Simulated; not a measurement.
Values are calculated unless marked as measured or tabulated.
Trend from Hf3+ to Rn3+: ionisation energy by Delta-SCF between NIST ground configurations, and size. Level of theory: scalar-relativistic Kohn-Sham, PBEsol, spin-polarised, spherical densities, point nucleus; open shells are filled with parallel spins first (spin-orbit coupling, left out, can overturn this in heavy ions) (a radial shooting solver on a logarithmic mesh with Libxc functionals).

| species | configuration | configuration of the ion | IE (eV) | NIST (eV) | kind | -e(HOMO) (eV) | r at 0.001 e/bohr^3 (bohr) |
|---|---|---|---|---|---|---|---|
| Hf3+ | [Xe] 4f14 5d1 | [Xe] 4f14 | 33.050 | 33.37 | semi-emp. | 27.523 (5d) | 3.27 |
| Ta3+ | [Xe] 4f14 5d2 | [Xe] 4f14 5d1 | 35.656 | 35 | theory | 29.882 (5d) | 3.37 |
| W3+ | [Xe] 4f14 5d3 | [Xe] 4f14 5d2 | 38.157 | 38.2 | semi-emp. | 32.145 (5d) | 3.40 |
| Re3+ | [Xe] 4f14 5d4 | [Xe] 4f14 5d3 | 40.577 | 39 | theory | 34.336 (5d) | 3.39 |
| Os3+ | [Xe] 4f14 5d5 | [Xe] 4f14 5d4 | 42.935 | 41 | theory | 36.472 (5d) | 3.37 |
| Ir3+ | [Xe] 4f14 5d6 | [Xe] 4f14 5d5 | 41.415 | 40 | theory | 35.109 (5d) | 3.35 |
| Pt3+ | [Xe] 4f14 5d7 | [Xe] 4f14 5d6 | 44.123 | 43 | theory | 37.550 (5d) | 3.32 |
| Au3+ | [Xe] 4f14 5d8 | [Xe] 4f14 5d7 | 46.707 | 45 | theory | 39.884 (5d) | 3.28 |
| Hg3+ | [Xe] 4f14 5d9 | [Xe] 4f14 5d8 | 49.199 | 48.6 | exp. | 42.141 (5d) | 3.24 |
| Tl3+ | [Xe] 4f14 5d10 | [Xe] 4f14 5d9 | 51.626 | 51.14 | exp. | 44.343 (5d) | 3.20 |
| Pb3+ | [Xe] 4f14 5d10 6s1 | [Xe] 4f14 5d10 | 42.994 | 42.333 | exp. | 38.051 (6s) | 3.37 |
| Bi3+ | [Hg] | [Xe] 4f14 5d10 6s1 | 45.181 | 45.4 | exp. | 40.087 (6s) | 3.45 |
| Po3+ | [Hg] 6p1 | [Hg] | 34.880 | 36 | theory | 30.501 (6p) | 3.67 |
| At3+ | [Hg] 6p2 | [Hg] 6p1 | 37.849 | 39.650 | semi-emp. | 33.164 (6p) | 3.74 |
| Rn3+ | [Hg] 6p3 | [Hg] 6p2 | 40.622 | 37 | theory | 35.684 (6p) | 3.75 |

Reference values: NIST Atomic Spectra Database (exp. = measured, semi-emp. = semi-empirical, theory = theoretical value adopted there). Open shells are spherical and high-spin; term and fine-structure splittings are not resolved. Spin-orbit splitting is averaged out at the scalar-relativistic level.

Run times: 30 timed runs behind this needed 0.37 to 0.48 s of wall time each (median 0.42 s), on one thread (processor not recorded).
